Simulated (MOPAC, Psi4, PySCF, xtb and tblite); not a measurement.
Conformational energy of SMILES C(C)c1cccc(c1)C (C9H12). Scanned: dihedral C1–C2–C3–C4; all other coordinates were relaxed at GFN2-xTB. Points at φ and −φ are mirror images. Heavy atoms are numbered in the order of the SMILES CCc1cccc(C)c1, hydrogens after them in the order of the atoms that carry them; the mirror image has the same energies with the sign of each dihedral reversed.

Levels: GFN2-xTB (xtb and tblite); RHF/6-31G* = restricted Hartree-Fock/6-31G*, spherical d, density fitting // GFN2-xTB (PySCF); PM6, restricted, heats of formation // GFN2-xTB (MOPAC); PBE-D3(BJ)/def2-SVP // GFN2-xTB (Psi4).

Energies relative to the lowest point of each profile, in kcal/mol:

```
φ / °  GFN2-xTB  RHF/6-31G*  PM6
-----  --------  ----------  ---
-105        0.1         0.1  0.0
-90         0.0         0.0  0.0
-45         1.0         1.0  0.4
-30         1.3         1.3  0.6
-15         1.3         1.3  0.7
15          1.3         1.3  0.7
30          1.3         1.3  0.6
45          1.0         1.0  0.4
90          0.0         0.0  0.0
105         0.1         0.1  0.0
165         1.4         1.4  0.8
180         1.4         1.4  0.8
```

Estimate the PBE-D3(BJ)/def2-SVP values at these points.

-105: 0.1; -90: 0.0; -45: 0.7; -30: 0.8; -15: 0.6; 15: 0.6; 30: 0.8; 45: 0.7; 90: 0.0; 105: 0.1; 165: 0.7; 180: 0.6 (kcal/mol).
